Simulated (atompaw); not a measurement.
americium PAW (atompaw): all-electron and pseudo phase curves

```json
{
  "Element": "americium (Am)",
  "Generator": "atompaw 4.2.0.5",
  "Type": "PAW",
  "Functional": "PBEsol",
  "Relativity": "scalar-relativistic",
  "Frozen core": "[Xe] 4f14 5d10",
  "Valence charge": "17",
  "Reference configuration": "5f7 6s2 6p6 6d0 7s2 7p0",
  "Partial waves": "6s (bound): rc 2.30 bohr; 7s (bound): rc 2.05 bohr; 6p (bound): rc 2.70 bohr; 7p (bound, empty): rc 2.70 bohr; 6d (bound, empty): rc 2.70 bohr; 6d channel at 1.3 Ry: rc 2.70 bohr; 5f (bound): rc 1.20 bohr; 5f channel at 0.5 Ry: rc 1.20 bohr",
  "Local potential": "bessel scheme, radius 2.65 bohr",
  "Core correction": "smooth core density matched at 2.10 bohr",
  "Augmentation charge": "sinc compensation charge, radius 2.00 bohr; PAW radius 2.70 bohr; waves and projectors: custom polynom vanderbiltortho"
}
```

The phase is arctan(r·u′/u) with u = r·R(r), unwrapped; energies in Ry, scanned from -6 to 5 Ry. A pole is an energy at which the radial function vanishes at the test radius. The pseudo phase is shifted by a multiple of π to meet the all-electron one at the reference energy, and phase errors are pseudo minus all-electron; the curves can meet again beyond the range given. Levels narrower than the energy grid can be missing from the lists of poles.

For each channel, where are the poles, and over which energies does the pseudopotential scatter like the atom?

```json
{"channel": "s", "radius (bohr)": "2.71", "reference energy (Ry)": "-0.29", "poles, all-electron": "-3.63, 3.66", "poles, pseudo": "-3.64, 3.29", "unbroken range about the reference energy with phases within 0.05 rad": "below 4.2", "phase error 1 Ry above the reference energy (rad)": "-0.013"}
{"channel": "p", "radius (bohr)": "2.71", "reference energy (Ry)": "-0.07", "poles, all-electron": "-1.28", "poles, pseudo": "-1.28", "unbroken range about the reference energy with phases within 0.05 rad": "the whole range", "phase error 1 Ry above the reference energy (rad)": "-0.000"}
{"channel": "d", "radius (bohr)": "2.71", "reference energy (Ry)": "-0.09", "poles, all-electron": "1.47", "poles, pseudo": "1.47", "unbroken range about the reference energy with phases within 0.05 rad": "the whole range", "phase error 1 Ry above the reference energy (rad)": "-0.000"}
{"channel": "f", "radius (bohr)": "2.71", "reference energy (Ry)": "-0.19", "poles, all-electron": "-0.04", "poles, pseudo": "-0.04", "unbroken range about the reference energy with phases within 0.05 rad": "the whole range", "phase error 1 Ry above the reference energy (rad)": "+0.000"}
```

Phases in the s channel:

| E (Ry) | all-electron | pseudo |
| --- | --- | --- |
| -6.00 | 1.395 | 1.395 |
| -5.76 | 1.389 | 1.389 |
| -5.52 | 1.383 | 1.382 |
| -5.28 | 1.374 | 1.374 |
| -5.04 | 1.364 | 1.364 |
| -4.80 | 1.351 | 1.350 |
| -4.56 | 1.332 | 1.331 |
| -4.32 | 1.298 | 1.297 |
| -4.08 | 1.210 | 1.209 |
| -3.84 | -0.052 | -0.055 |
| -3.60 | -1.603 | -1.603 |
| -3.36 | -1.700 | -1.700 |
| -3.12 | -1.739 | -1.739 |
| -2.88 | -1.764 | -1.764 |
| -2.64 | -1.785 | -1.786 |
| -2.40 | -1.805 | -1.806 |
| -2.16 | -1.825 | -1.826 |
| -1.92 | -1.848 | -1.849 |
| -1.68 | -1.874 | -1.875 |
| -1.44 | -1.906 | -1.906 |
| -1.20 | -1.944 | -1.945 |
| -0.96 | -1.994 | -1.995 |
| -0.72 | -2.062 | -2.062 |
| -0.48 | -2.158 | -2.158 |
| -0.24 | -2.303 | -2.303 |
| 0.00 | -2.537 | -2.538 |
| 0.24 | -2.913 | -2.917 |
| 0.48 | -3.406 | -3.416 |
| 0.72 | -3.835 | -3.848 |
| 0.96 | -4.114 | -4.127 |
| 1.20 | -4.285 | -4.298 |
| 1.44 | -4.395 | -4.408 |
| 1.68 | -4.471 | -4.485 |
| 1.92 | -4.527 | -4.541 |
| 2.16 | -4.569 | -4.584 |
| 2.40 | -4.603 | -4.619 |
| 2.64 | -4.630 | -4.649 |
| 2.88 | -4.654 | -4.674 |
| 3.12 | -4.674 | -4.697 |
| 3.36 | -4.692 | -4.718 |
| 3.60 | -4.709 | -4.739 |
| 3.84 | -4.724 | -4.760 |
| 4.08 | -4.738 | -4.781 |
| 4.32 | -4.752 | -4.804 |
| 4.56 | -4.765 | -4.831 |
| 4.80 | -4.779 | -4.862 |

The atompaw run behind this took 10 s (wall time) on one thread (processor not recorded).
